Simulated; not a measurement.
`C/C=[C](/F)[ZnH]` + `CO[CH2][GaH2]` → `CO[CH2][GaH][ZnH]` + `C/C=C\F`  (formal exchange of groups at a Zn–C bond)

Isolated molecules relaxed with PBE0-D4/def2-TZVP; ΔE leaves out vibrations. CCSD(T)/CBS adds triple-zeta CCSD(T) − MP2 to the extrapolated MP2 energy (def2 sets, frozen cores). Double bonds are as drawn, so ΔE can hold a change between cis and trans. Functionals use def2-TZVPP. B3LYP here is the variant with VWN-RPA as its local correlation; programs differ in this. For Ga outer-core shells are correlated without core-valence functions, which leaves a few kJ/mol of doubt a bond. Scalar relativity is left out up to krypton. One conformer a species, not always the lowest.

`C/C=[C](/F)[ZnH]`:

```xyz
10

C     0.787   -0.138    1.117
C     0.624    0.685   -0.113
C    -0.333    0.489   -1.013
F    -0.352    1.329   -2.092
Zn   -1.731   -0.859   -0.996
H     0.714    0.475    2.020
H     0.026   -0.922    1.189
H     1.766   -0.626    1.143
H     1.334    1.495   -0.278
H    -2.835   -1.928   -0.978
```

`CO[CH2][GaH2]`:

Cartesian coordinates in Å:
```
C 1.067 0.648 -1.321
O 0.683 -0.072 -0.180
C -0.687 0.097 0.149
Ga -0.791 -1.059 1.768
H 2.128 0.459 -1.494
H 0.496 0.328 -2.203
H 0.913 1.726 -1.178
H -1.329 -0.237 -0.678
H -0.912 1.155 0.343
H -0.409 -0.465 3.171
H -1.157 -2.580 1.623
```

`CO[CH2][GaH][ZnH]`:

Cartesian coordinates in Å:
```
C -0.951 1.308 -0.548
O -0.059 0.561 -1.313
C 1.149 0.310 -0.623
Ga 1.027 -1.082 0.821
Zn -1.037 -2.345 1.234
H -1.866 1.439 -1.127
H -0.541 2.297 -0.295
H -1.200 0.797 0.398
H 1.586 1.249 -0.247
H 1.859 -0.079 -1.363
H 2.406 -1.333 1.568
H -2.373 -3.123 1.495
```

`C/C=C\F`:

```xyz
9

C     0.501    0.156    1.015
C    -0.437   -0.358   -0.020
C    -0.432   -0.026   -1.298
F     0.454    0.841   -1.813
H    -0.043    0.660    1.819
H     1.060   -0.664    1.475
H     1.216    0.861    0.591
H    -1.202   -1.068    0.277
H    -1.117   -0.402   -2.047
```

```
             level  ΔE (kJ/mol)  difference from CCSD(T)/CBS
            PBE-D4        -64.0                         -5.0
         r2SCAN-D4        -57.6                          1.4
           PBE0-D4        -64.5                         -5.5
          B3LYP-D4        -61.8                         -2.8
           ωB97X-V        -51.6                          7.4
           ωB97M-V        -55.4                          3.6
            B2PLYP        -55.8                          3.2
               PBE        -63.7                         -4.7
            r2SCAN        -57.4                          1.6
              PBE0        -64.0                         -5.0
             B3LYP        -61.4                         -2.4
     HF/def2-TZVPP        -60.1                         -1.1
    MP2/def2-TZVPP        -48.2                         10.8
SCS-MP2/def2-TZVPP        -48.6                         10.4
   CCSD/def2-TZVPP        -54.9                          4.1
CCSD(T)/def2-TZVPP        -53.3                          5.7
     HF/def2-QZVPP        -58.4                          0.6
    MP2/def2-QZVPP        -50.9                          8.1
SCS-MP2/def2-QZVPP        -50.7                          8.3
      HF/CBS(def2)        -58.2                          0.8
     MP2/CBS(def2)        -53.9                          5.1
    CCSD/CBS(def2)        -60.6                         -1.6
       CCSD(T)/CBS        -59.0                            0
```

Largest T1 diagnostic among the species: 0.014.

In def2-TZVPP, CCSD(T) changes the Hartree–Fock value by +6.7 kJ/mol (the triples alone add +1.6 kJ/mol) and MP2 by +11.8 kJ/mol.

Wall times of runs on species here (9 to 12 atoms): PBE-D4/def2-TZVPP single point (4 runs), 2.1 to 3 s each on 2 to 4 threads, plus one NVIDIA H100 GPU for one of the runs; B3LYP-D4/def2-TZVPP single point (4 runs), 2 to 6 s each on 2 to 4 threads, plus one NVIDIA H100 GPU for one of the runs; r2SCAN-D4/def2-TZVPP single point (4 runs), 2 to 6 s each on 2 to 4 threads, plus one NVIDIA H100 GPU for one of the runs; wB97M-V/def2-TZVPP single point (4 runs), 2.8 to 14 s each on 2 to 4 threads, plus one NVIDIA H100 GPU for one of the runs; PBE0-D4/def2-TZVP relaxation (4 runs), 16 to 36 s each on 2 to 4 threads, plus one NVIDIA H100 GPU for one of the runs; CCSD(T)/def2-TZVPP single point (2 runs), 70 s to 2.7 min each on 2 to 4 threads. They ran on AMD EPYC 7R13 or Arm Neoverse V1 (where recorded). Some hosts and some GPUs were shared, and the program was a development build.
